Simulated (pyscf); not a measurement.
H₃C–C⁺=CH–CH₃ -> H₂C⁺–CH=CH–CH₃ (hydrogen shift; singlet surface; C–H broken, C–H formed). Optimised with ωB97X-D3(BJ)/def2-SVP in PySCF. MP2 and CC: frozen core, UHF for open shells. ΔMP2 is the change of the MP2 total energy from the triple- to the quadruple-zeta basis. Energies in kcal/mol from the reactant's lowest minimum found.

```json
[
 {"level": "PBE/def2-TZVP", "barrier": "17.5", "reaction energy": "-16.6"},
 {"level": "r²SCAN/def2-TZVP", "barrier": "18.8", "reaction energy": "-17.4"},
 {"level": "M06-2X/def2-TZVP", "barrier": "19.0", "reaction energy": "-17.0"},
 {"level": "ωB97M-D3(BJ)/def2-TZVP", "barrier": "19.3", "reaction energy": "-17.5"},
 {"level": "HF/def2-TZVP", "barrier": "22.4", "reaction energy": "-21.9"},
 {"level": "CCSD(T)/def2-TZVPP", "barrier": "18.2", "reaction energy": "-19.0"},
 {"level": "CCSD(T)/def2-TZVPP + ΔMP2(QZVPP)", "barrier": "18.1", "reaction energy": "-19.0"}
]
```

On the product side the descent ends in the cis isomer of the allyl cation, 3.0 kcal/mol over the lowest minimum found (trans, used for the reaction energies) and 34.6 kcal/mol under the saddle at ωB97X-D3(BJ). This is the saddle that the search found; another between the same sides may lie lower. The CCSD(T) − MP2 part came from the unnamed code, without density fitting, on the same reference.
